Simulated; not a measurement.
The numbers below are computed, except where a source is named.
A nucleus of charge 104.6 with 103 electrons, configuration [Rn] 5f14 6d2 7s1.

Code: a radial shooting solver on a logarithmic mesh with Libxc functionals. Model: scalar-relativistic Kohn-Sham, r2SCAN, spin-polarised, spherical densities, finite nucleus; open shells are filled with parallel spins first (spin-orbit coupling, left out, can overturn this in heavy ions); meta-GGA in the generalised Kohn-Sham scheme; Fermi nuclear charge, rms radius 5.96 fm (estimated from 0.836 A^(1/3) + 0.57 fm).

Energy parts (hartree):
| part | energy |
|---|---|
| total | -39055.3111 |
| kinetic | 49035.6547 |
| electron-nucleus | -101667.8037 |
| Hartree | 14175.4971 |
| exchange-correlation | -598.6592 |

Orbitals (lengths in bohr, moments of r in powers of bohr; r(max) is where P^2 peaks):
[
 {"orbital": "1s up", "occ.": "1", "eigenvalue (hartree)": "-5887.340", "<r>": "0.01113", "<1/r>": "158.3", "r(max)": "0.006267"},
 {"orbital": "1s down", "occ.": "1", "eigenvalue (hartree)": "-5887.340", "<r>": "0.01113", "<1/r>": "158.3", "r(max)": "0.006267"},
 {"orbital": "2s up", "occ.": "1", "eigenvalue (hartree)": "-1161.828", "<r>": "0.04664", "<1/r>": "37.43", "r(max)": "0.03905"},
 {"orbital": "2s down", "occ.": "1", "eigenvalue (hartree)": "-1161.826", "<r>": "0.04664", "<1/r>": "37.43", "r(max)": "0.03905"},
 {"orbital": "2p up", "occ.": "3", "eigenvalue (hartree)": "-912.5256", "<r>": "0.04543", "<1/r>": "28.58", "r(max)": "0.03493"},
 {"orbital": "2p down", "occ.": "3", "eigenvalue (hartree)": "-912.5236", "<r>": "0.04543", "<1/r>": "28.58", "r(max)": "0.03493"},
 {"orbital": "3s down", "occ.": "1", "eigenvalue (hartree)": "-306.0244", "<r>": "0.1209", "<1/r>": "13.57", "r(max)": "0.1118"},
 {"orbital": "3s up", "occ.": "1", "eigenvalue (hartree)": "-306.0244", "<r>": "0.1209", "<1/r>": "13.57", "r(max)": "0.1118"},
 {"orbital": "3p up", "occ.": "3", "eigenvalue (hartree)": "-238.5614", "<r>": "0.1285", "<1/r>": "11.15", "r(max)": "0.1181"},
 {"orbital": "3p down", "occ.": "3", "eigenvalue (hartree)": "-238.5614", "<r>": "0.1285", "<1/r>": "11.15", "r(max)": "0.1181"},
 {"orbital": "3d up", "occ.": "5", "eigenvalue (hartree)": "-191.3262", "<r>": "0.1179", "<1/r>": "10.14", "r(max)": "0.09740"},
 {"orbital": "3d down", "occ.": "5", "eigenvalue (hartree)": "-191.3252", "<r>": "0.1179", "<1/r>": "10.14", "r(max)": "0.09740"},
 {"orbital": "4s up", "occ.": "1", "eigenvalue (hartree)": "-84.40029", "<r>": "0.2588", "<1/r>": "5.942", "r(max)": "0.2478"},
 {"orbital": "4s down", "occ.": "1", "eigenvalue (hartree)": "-84.39868", "<r>": "0.2588", "<1/r>": "5.942", "r(max)": "0.2478"},
 {"orbital": "4p up", "occ.": "3", "eigenvalue (hartree)": "-62.44596", "<r>": "0.2848", "<1/r>": "5.017", "r(max)": "0.2715"},
 {"orbital": "4p down", "occ.": "3", "eigenvalue (hartree)": "-62.44460", "<r>": "0.2848", "<1/r>": "5.017", "r(max)": "0.2715"},
 {"orbital": "4d up", "occ.": "5", "eigenvalue (hartree)": "-44.35515", "<r>": "0.2942", "<1/r>": "4.509", "r(max)": "0.2740"},
 {"orbital": "4d down", "occ.": "5", "eigenvalue (hartree)": "-44.35340", "<r>": "0.2942", "<1/r>": "4.509", "r(max)": "0.2740"},
 {"orbital": "4f up", "occ.": "7", "eigenvalue (hartree)": "-26.64288", "<r>": "0.2824", "<1/r>": "4.160", "r(max)": "0.2333"},
 {"orbital": "4f down", "occ.": "7", "eigenvalue (hartree)": "-26.64130", "<r>": "0.2824", "<1/r>": "4.160", "r(max)": "0.2333"},
 {"orbital": "5s up", "occ.": "1", "eigenvalue (hartree)": "-20.53341", "<r>": "0.5212", "<1/r>": "2.762", "r(max)": "0.5010"},
 {"orbital": "5s down", "occ.": "1", "eigenvalue (hartree)": "-20.52943", "<r>": "0.5212", "<1/r>": "2.762", "r(max)": "0.5010"},
 {"orbital": "5p up", "occ.": "3", "eigenvalue (hartree)": "-13.44383", "<r>": "0.5945", "<1/r>": "2.320", "r(max)": "0.5646"},
 {"orbital": "5p down", "occ.": "3", "eigenvalue (hartree)": "-13.44092", "<r>": "0.5946", "<1/r>": "2.319", "r(max)": "0.5646"},
 {"orbital": "5d up", "occ.": "5", "eigenvalue (hartree)": "-7.09064", "<r>": "0.6805", "<1/r>": "1.963", "r(max)": "0.6252"},
 {"orbital": "5d down", "occ.": "5", "eigenvalue (hartree)": "-7.08808", "<r>": "0.6804", "<1/r>": "1.963", "r(max)": "0.6252"},
 {"orbital": "6s up", "occ.": "1", "eigenvalue (hartree)": "-3.52375", "<r>": "1.129", "<1/r>": "1.188", "r(max)": "1.035"},
 {"orbital": "6s down", "occ.": "1", "eigenvalue (hartree)": "-3.50852", "<r>": "1.123", "<1/r>": "1.194", "r(max)": "1.034"},
 {"orbital": "6p up", "occ.": "3", "eigenvalue (hartree)": "-1.83702", "<r>": "1.436", "<1/r>": "0.9031", "r(max)": "1.265"},
 {"orbital": "6p down", "occ.": "3", "eigenvalue (hartree)": "-1.79302", "<r>": "1.412", "<1/r>": "0.9184", "r(max)": "1.257"},
 {"orbital": "5f up", "occ.": "7", "eigenvalue (hartree)": "-1.27198", "<r>": "0.9160", "<1/r>": "1.442", "r(max)": "0.7283"},
 {"orbital": "5f down", "occ.": "7", "eigenvalue (hartree)": "-1.26099", "<r>": "0.9076", "<1/r>": "1.450", "r(max)": "0.7277"},
 {"orbital": "7s up", "occ.": "1", "eigenvalue (hartree)": "-0.66399", "<r>": "2.834", "<1/r>": "0.4443", "r(max)": "2.542"},
 {"orbital": "6d up", "occ.": "2", "eigenvalue (hartree)": "-0.56018", "<r>": "2.263", "<1/r>": "0.5600", "r(max)": "1.814"},
 {"orbital": "7s down", "occ.": "0", "eigenvalue (hartree)": "-0.52923", "<r>": "2.922", "<1/r>": "0.4327", "r(max)": "2.561"},
 {"orbital": "6d down", "occ.": "0", "eigenvalue (hartree)": "-0.45838", "<r>": "2.231", "<1/r>": "0.5755", "r(max)": "1.746"}
]

The highest occupied level is 6d up at -15.243 eV. The spin density at the nucleus is 714.0 e/bohr^3 (1s 3.4, 2s -2.6, 3s 2.7, 4s 3.3, 5s 3.0, 6s -62.1, 7s 766.2). The electron density at the nucleus is 2.059e+07 e/bohr^3 (large components only).

The run behind this took 0.31 s (wall time) on one thread (processor not recorded).
